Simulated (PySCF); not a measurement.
Be(OMe)(SH) (CH₄BeOS), SMILES C[O][Be][SH]. Heavy atoms are numbered as in [Be:1]([O:2][CH3:3])[SH:7]. Hydrogens are named by the atom that carries them.

Geometry: B3LYP-D3(BJ)/def2-SVP. The values are those of a single conformer.

The numbers are results of ωB97X/def2-TZVPD (PySCF), not measurements.

Mulliken values depend strongly on the basis, most of all with diffuse functions as here. ESP charges are fitted to the potential on shells at 1.4 to 2.0 van der Waals radii. Atomic charges (e), one atom of each kind:

```csv
atom,IAO,meta-Löwdin,Mulliken,ESP fit
Be1,1.53,1.37,0.00,0.42
O2,-1.07,-0.98,-0.02,-0.18
C3 (CH3),-0.17,-0.09,-0.35,-0.48
H on C3,0.13,___,0.20,0.16
S7 (SH),-0.78,___,-0.37,-0.40
H on S7,0.10,___,0.14,0.15
```

Task: Some entries are withheld; supply them. (Estimate from the structure and the level; the computed values follow.)

Result: 
- H on C3, meta-Löwdin: 0.10
- S7 (SH), meta-Löwdin: -0.72
- H on S7, meta-Löwdin: 0.10
